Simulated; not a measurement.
Input:

Input:
```yaml
crystal:
  periodic: [false, false, false]
  atoms:
    - {symbol: Si, position_ang: [1.22940788, 0.00116688, -0.03142096]}
    - {symbol: Si, position_ang: [-1.22940788, -0.00116688, 0.03142096]}
    - {symbol: O, position_ang: [-0.00184538, 1.17239646, -0.02866502]}
    - {symbol: O, position_ang: [0.00184538, -1.17239646, 0.02866502]}
basis:
  gaussian:
    orbitals: def2-TZVPD
hamiltonian:
  xc: {name: B2PLYP}
total_charge: -1
magnetization: {spin_polarized: true, initial_magnetization: 1}
correlation: {electrons: outside_noble_gas}
```

Problem. Predict the final energy.

Solution. -729.31437 Eh (B2PLYP/def2-TZVPD). The basis has 166 functions.

This state (charge -1, doublet) is run at the relaxed geometry of the species with charge 0 and multiplicity 1.
